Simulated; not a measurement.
Saddle point of CH₈O₂Si, closed shell (SiH₄O₂ ([OH][SiH2][OH]) + CH₄ → CH₆OSi ([CH3][SiH2][OH]) + H₂O; bonds formed: Si1–C7, O2–H6; bonds broken: Si1–O2, H6–C7), PBE0-D4/def2-TZVP structure:

Si1  (0.435, -0.406, -0.543)
O2  (0.751, 1.180, 0.452)
H3  (-0.587, -0.834, -1.530)
H4  (1.114, -1.446, 0.263)
O5  (1.525, 0.080, -1.723)
H6  (-0.231, 0.774, 0.793)
C7  (-1.275, -0.306, 0.810)
H8  (0.703, 1.986, -0.075)
H9  (2.400, 0.327, -1.417)
H10  (-1.318, -1.398, 0.814)
H11  (-2.159, 0.062, 0.285)
H12  (-1.358, -0.018, 1.869)
(Å)

Energies are electronic, without zero-point energy. Barriers and step energies count from the start structure reached by relaxing down the imaginary mode; all methods use the PBE0-D4 structures, on which another method's saddle can fall below an end. Basis: def2-TZVPP, with def2-QZVPP for the basis limit; cores frozen in the correlated methods. B3LYP uses VWN-RPA correlation. Extrapolation: Hartree–Fock as exp(−7.88 √X), correlation as X^−2.97.

```
      method  barrier (eV)  step energy (eV)
       SPW92         2.241             0.761
      PBE-D4             ?             0.836
     BLYP-D4         2.966             0.945
   r2SCAN-D4         2.871             0.946
      B97M-V         3.093             0.973
     PBE0-D4         2.851             0.862
    B3LYP-D4         3.100             0.961
  r2SCAN0-D4         2.987             0.946
    BHLYP-D4         3.341             1.007
CAM-B3LYP-D4         3.130             0.976
     wB97X-V         3.059             0.946
     wB97M-V             ?             0.938
      B2PLYP         3.159             0.984
    PBE-QIDH         3.008             0.916
  RPA on PBE         3.098             0.960
          HF             ?             1.137
         MP2         3.041             0.963
        CCSD         3.242             0.975
     CCSD(T)         3.102             0.952
```

**Question.** Fill in the withheld barriers. (To be estimated.)

**Answer.** The calculation gives: PBE-D4 2.654; HF 4.004; wB97M-V 2.984 eV. Each is the energy of the saddle less that of the start structure, by the same method.

For comparison, the barrier by CCSD(T) at an estimated basis limit (MP2 extrapolated from triple and quadruple zeta, plus CCSD(T) − MP2 in triple zeta) is 3.091 eV.

T1 diagnostic: at most 0.012.

Labels in which every atom is bracketed show which atoms are joined, not bond orders.

For scale, one of the runs: CCSD(T)/def2-TZVPP, 247 basis functions, launched by `dft run in.yaml --threads 4 --pin off --events-out ev --progress --plain --max-ram 9574MiB`. Time: 2.5 min of wall clock on 4 CPU threads of an Intel Xeon; the host was shared. Peak host memory: 5.2 GiB.
